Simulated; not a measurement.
Neutral fermium: order these configurations by energy. All-electron calculation, Dirac Kohn-Sham, relativistic LDA (MacDonald-Vosko exchange, VWN5 correlation), spin-unpolarised, spherical densities, finite nucleus; Fermi nuclear charge, rms radius of each element as measured or else 0.836 A^(1/3) + 0.57 fm. Program: a radial shooting solver on a logarithmic mesh with Libxc functionals. Sub-shells are occupied by j as written (lower j first in brackets). [Rn] 5f(5/2: 6, 7/2: 5) 6d(3/2: 1, 5/2: 0) 7s2; [Rn] 5f(5/2: 6, 7/2: 5) 7s2 7p(1/2: 1, 3/2: 0); [Rn] 5f(5/2: 6, 7/2: 6) 6d(3/2: 1, 5/2: 0) 7s1; [Rn] 5f(5/2: 6, 7/2: 6) 7s1 7p(1/2: 1, 3/2: 0); [Rn] 5f(5/2: 6, 7/2: 6) 7s2; [Rn] 5f(5/2: 6, 7/2: 7) 7s1.

Answer. From the lowest, in eV above it: [Rn] 5f(5/2: 6, 7/2: 6) 7s2 0.000; [Rn] 5f(5/2: 6, 7/2: 7) 7s1 1.765; [Rn] 5f(5/2: 6, 7/2: 6) 7s1 7p(1/2: 1, 3/2: 0) 2.920; [Rn] 5f(5/2: 6, 7/2: 6) 6d(3/2: 1, 5/2: 0) 7s1 3.267; [Rn] 5f(5/2: 6, 7/2: 5) 6d(3/2: 1, 5/2: 0) 7s2 4.853; [Rn] 5f(5/2: 6, 7/2: 5) 7s2 7p(1/2: 1, 3/2: 0) 5.578.

Time and hardware: 6 timed runs behind this took 0.29 to 5.5 s of wall time each (median 0.31 s), on one thread (processor not recorded).
